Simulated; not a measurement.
`BC[SiH2]SC` + CH₃OH → `CO[SiH2]SC` + `BC`  (ligand exchange at the Si–C bond)

Gas-phase electronic energies from the program, PBE0-D4/def2-TZVP geometries. CCSD(T)/CBS is the MP2 limit (def2-TZVPP, def2-QZVPP) plus CCSD(T) − MP2 in def2-TZVPP, frozen cores. This one scheme is used for every species. Functionals use def2-TZVPP. Each species was taken in one conformer, which may not be the lowest. Close contacts that the SMILES don't draw, and that count in the energies: S···B 2.10 Å in `BC[SiH2]SC`.

| level | ΔE (kcal/mol) | difference from CCSD(T)/CBS |
| --- | --- | --- |
| PBE-D4 | -13.6 | 6.6 |
| B97M-V | -21.5 | -1.3 |
| r2SCAN0-D4 | -19.1 | 1.1 |
| PBE-QIDH | -17.8 | 2.4 |
| PBE0 | -16.7 | 3.5 |
| CAM-B3LYP | -25.3 | -5.1 |
| RPA@PBE/def2-TZVPP | -20.4 | -0.2 |
| HF/def2-TZVPP | -37.0 | -16.8 |
| MP2/def2-TZVPP | -18.8 | 1.4 |
| SCS-MP2/def2-QZVPP | -22.4 | -2.2 |
| CCSD(T)/CBS | -20.2 | 0 |

Largest T1 diagnostic among the species: 0.011.

Leaving LDA and LC-ωPBE aside and taking each functional with its dispersion term where it has one, the values, not all of them listed here, spread over 12.9 kcal/mol, from BHLYP-D4 to revPBE-D4. LDA lies +5.8 kcal/mol from PBE without D4. From PBE to PBE0 (25 % exact exchange), in def2-TZVPP and without D4, ΔE moves by −1.7 kcal/mol.

CCSD(T)/CBS has its own doubt, a few kJ/mol and more with outer-core shells, so smaller differences from it don't rank the levels.

Wall-clock times of runs on species here: PBE0-D4/def2-TZVP vibrational analysis (4 runs), 29 s to 3.3 min each. They ran on 2 to 4 threads of AMD EPYC 7R13 or Intel Xeon Platinum 8488C (where recorded), plus one NVIDIA H100 GPU for one of the runs. Some shared hosts and GPUs; development build.
